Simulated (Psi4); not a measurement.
Here is a job for Psi4.
```
memory 2 GB

molecule {
0 2
Cl   -1.23158168    1.78779842    0.11037424
C    -0.24903294    0.36150318    0.02231831
C    -0.86478632   -0.87848864   -0.02994881
C    -0.07467049   -2.02421734   -0.10069720
C     1.27785936   -1.85497640   -0.11452164
C     1.91899080   -0.65304962   -0.06459062
C     1.13002066    0.49346705    0.00617853
H    -1.94095717   -0.95740572   -0.01614208
H    -0.53509881   -2.99895891   -0.14217376
H     2.99461806   -0.57134804   -0.07824815
H     1.58803999    1.46971016    0.04777049
}

set {
  basis sto-3g
  reference uhf
}

energy('scs-mp2')
print_variables()
```

### Question
What does this run give for the nuclear repulsion energy, MP2 correlation energy?

### Answer

nuclear repulsion energy: 307.0858 Eh
MP2 correlation energy: -0.3337 Eh

The nuclear repulsion energy depends only on the geometry. The MP2 correlation energy is the plain one, without the spin-component scaling of SCS-MP2, and belongs to the state on which the SCF converged, which isn't shown to be the lowest.
